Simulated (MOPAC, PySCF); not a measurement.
[Cd(OCH3)(N(CH3)2)], neutral singlet in the gas phase. 

Cartesian coordinates (Å):
```xyz
15

Cd     1.0168    -0.1487    -0.1937
O      0.8506    -1.3870    -1.7165
C     -0.2705    -1.3877    -2.5553
H     -1.2225    -1.6271    -2.0345
H     -0.1326    -2.1660    -3.3308
H     -0.4292    -0.4296    -3.0955
N      1.1454     1.1267     1.3437
C      2.0382     2.2595     1.2688
C      0.9761     0.6472     2.6954
H      1.6514     3.0970     1.8881
H      3.0710     2.0523     1.6329
H      2.1220     2.6380     0.2364
H      1.9193     0.3038     3.1800
H      0.5687     1.4534     3.3424
H      0.2593    -0.1897     2.7384
```
Charge 0, multiplicity 1.

All levels are single points at this geometry (r2SCAN-D4/def2-SVP); Pople sets use spherical d functions. Orbital energies aren't observables, and empty levels follow the basis.

M06-2X/6-31G* (LANL2DZ on Cd) in PySCF gives HOMO (eV) = -6.81.

Q: Estimate the HOMO (eV) from each of these levels: PBE-D3(BJ)/def2-TZVP in PySCF; TPSSh-D3(BJ)/def2-TZVP in PySCF; B3LYP/6-311+G** (LANL2DZ on Cd) in PySCF; B3LYP/6-31G* (LANL2DZ on Cd) in PySCF; B3LYP/LANL2DZ in PySCF; BP86/6-31G* (LANL2DZ on Cd) in PySCF; PBE/6-31G* (LANL2DZ on Cd) in PySCF; SVWN5/6-31G* (LANL2DZ on Cd) in PySCF; HF/6-31G* (LANL2DZ on Cd) in PySCF; PM3 in MOPAC; PM6 in MOPAC; PM7 in MOPAC.

A: 
```tsv
level	HOMO (eV)
PBE-D3(BJ)/def2-TZVP in PySCF	-4.61
TPSSh-D3(BJ)/def2-TZVP in PySCF	-5.14
B3LYP/6-311+G** (LANL2DZ on Cd) in PySCF	-5.54
B3LYP/6-31G* (LANL2DZ on Cd) in PySCF	-5.28
B3LYP/LANL2DZ in PySCF	-5.18
BP86/6-31G* (LANL2DZ on Cd) in PySCF	-4.32
PBE/6-31G* (LANL2DZ on Cd) in PySCF	-4.20
SVWN5/6-31G* (LANL2DZ on Cd) in PySCF	-4.34
HF/6-31G* (LANL2DZ on Cd) in PySCF	-8.74
PM3 in MOPAC	-8.12
PM6 in MOPAC	-7.25
PM7 in MOPAC	-8.30
```
